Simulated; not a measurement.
The numbers below are computed, except where a source is named.
Q: Species: Db II. Configuration: [Rn] 5f14 6d2 7s2. Code: a radial shooting solver on a logarithmic mesh with Libxc functionals. Model: scalar-relativistic Kohn-Sham, LDA (Slater exchange, Perdew-Wang correlation), spin-polarised, spherical densities, finite nucleus; open shells are filled with parallel spins first (spin-orbit coupling, left out, can overturn this in heavy ions); Fermi nuclear charge, rms radius 5.96 fm (estimated from 0.836 A^(1/3) + 0.57 fm). Some entries of the table are withheld. Estimate them.

orbital  occ.  eigenvalue (eV)  <r> (bohr)  <1/r> (bohr^-1)
1s down     1        -161521.9     0.01106            159.5
1s up       1        -161521.9     0.01106            159.5
2s up       1        -31886.00     0.04638            37.70
2s down     1        -31885.97     0.04638            37.70
2p up       3        -25006.73     0.04521            28.72
2p down     3        -25006.70     0.04521            28.72
3s up       1        -8387.134      0.1203            13.65
3s down     1        -8387.121      0.1203            13.65
3p up       3        -6531.568      0.1279            11.19
3p down     3        -6531.555      0.1279            11.19
3d up       5        -5242.470      0.1173            10.19
3d down     5        -5242.447      0.1173            10.19
4s up       1        -2305.190      0.2574            5.988
4s down     1        -2305.162      0.2574            5.988
4p up       3        -1702.694      0.2837            5.036
4p down     3        -1702.666      0.2837            5.036
4d up       5        -1211.745      0.2929            4.530
4d down     5        -1211.713      0.2929            4.530
4f up       7        -731.2599      0.2806            4.186
4f down     7        -731.2301      0.2806            4.186
5s up       1        -559.7550      0.5151            2.809
5s down     1        -559.6930      0.5151            2.809
5p up       3        -362.6919      0.5892            2.349
5p down     3        -362.6350      0.5892            2.349
5d up       5        -189.9728      0.6747            1.984
5d down     5        -189.9067      0.6745            1.985
6s up       1         -93.0928       1.111            1.207
6s down     1         -92.6974       1.108            1.211
6p up       3         -46.2011       1.410              (1)
6p down     3         -45.4568       1.404              (2)
5f up       7         -32.4941      0.9003            1.464
5f down     7         -32.2752      0.8964            1.468
7s up       1         -14.0197         (3)           0.4381
7s down     1         -13.1305         (4)           0.4297
6d up       2         -11.3657       2.266           0.5629
6d down     0         -10.3551       2.298           0.5585

A: 
(1) 6p up <1/r> (bohr^-1): 0.9204
(2) 6p down <1/r> (bohr^-1): 0.9254
(3) 7s up <r> (bohr): 2.866
(4) 7s down <r> (bohr): 2.919

Run time: the calculation behind this took 0.34 s of wall time on one thread (processor not recorded).
